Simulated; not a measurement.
The numbers below are computed, except where a source is named.
Valence configurations of the protactinium ion Pa+ (all share [Rn]). Code: a radial shooting solver on a logarithmic mesh with Libxc functionals. Model: non-relativistic Kohn-Sham, PBE, spin-unpolarised, spherical densities, point nucleus; relativity is left out, which matters for an element this heavy. Energies are relative to 5f2 7s2; eigenvalues in eV.

| valence | E (eV) | e(5f) | e(6d) | e(7p) | e(7s) |
|---|---|---|---|---|---|
| 5f2 7s2 | 0.000 | -16.211 | - | - | -8.705 |
| 5f3 7s1 | -5.228 | -10.392 | - | - | -7.325 |
| 6d2 7s2 | 17.007 | - | -12.749 | - | -9.379 |
| 5f2.5 7s1 7p0.5 | -1.919 | -13.662 | - | -5.762 | -8.265 |
| 5f1.5 7s2 7p0.5 | 5.808 | -19.710 | - | -6.654 | -9.557 |
| 5f1 6d1 7s2 | 7.113 | -20.082 | -11.606 | - | -9.071 |
| 5f1 7s2 7p1 | 13.075 | -23.281 | - | -7.249 | -10.362 |
| 7s2 7p2 | 32.197 | - | - | -8.348 | -11.876 |
| 5f2 7s1 7p1 | 2.704 | -17.041 | - | -6.422 | -9.135 |
| 5f2 6d0.5 7s1.5 | -0.791 | -15.075 | -9.682 | - | -8.243 |

NIST lists [Rn] 5f2 7s2 as the ground configuration; this level of theory puts 5f3 7s1 lower, by 5.228 eV. The energies are those of spherical spin-averaged densities, not of single terms. Relativity is left out, which favours d and f over s occupation in heavy atoms.

Timing: 10 timed runs behind this took 0.11 to 0.17 s of wall time each (median 0.13 s), on one thread (processor not recorded).
